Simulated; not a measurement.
B7C2⁻. The state is a singlet with charge -1. Geometry B3LYP-D4/def2-SVPD; atoms count from 1.

```tsv
atom	x (Å)	y (Å)	z (Å)
B1	-1.941	-1.084	0.666
B2	-0.765	-1.631	1.463
B3	-0.092	1.538	-1.556
B4	-1.941	0.015	-0.432
B5	0.733	-1.227	1.383
B6	1.382	1.387	-1.087
B7	2.130	0.507	-0.048
C8	1.813	-0.480	0.869
C9	-1.319	0.975	-1.257
```

The restricted singlet is unstable towards broken spin symmetry in Hartree–Fock (as tested in another run); at PBE0-D4/def2-TZVPD this wasn't settled. Another isomer (singlet) lies 3.52 eV lower at PBE0-D4/def2-TZVPD; other spin states weren't run for this one.

(1) Estimate the Mulliken populations from the PBE0/def2-TZVPD orbitals of the program.

(2) And the Mayer bond orders between bonded heavy atoms (over 0.3)?

Answers

(1) 
| atom | charge (e) |
| --- | --- |
| B1 | -0.29 |
| B2 | -0.28 |
| B3 | -0.47 |
| B4 | -0.24 |
| B5 | -0.24 |
| B6 | 0.05 |
| B7 | -0.47 |
| C8 | 0.47 |
| C9 | 0.47 |
Mulliken values and Mayer orders depend strongly on the basis. With diffuse functions, as here, like atoms can get unlike values, and bond orders can come out too low or too high.

(2) B1–B2 1.67 (1.52 Å); B1–B4 1.26 (1.55 Å); B2–B5 1.26 (1.55 Å); B3–B6 1.16 (1.55 Å); B3–C9 1.99 (1.38 Å); B4–C9 1.63 (1.41 Å); B5–C8 1.63 (1.41 Å); B6–B7 1.16 (1.55 Å); B7–C8 1.99 (1.38 Å).
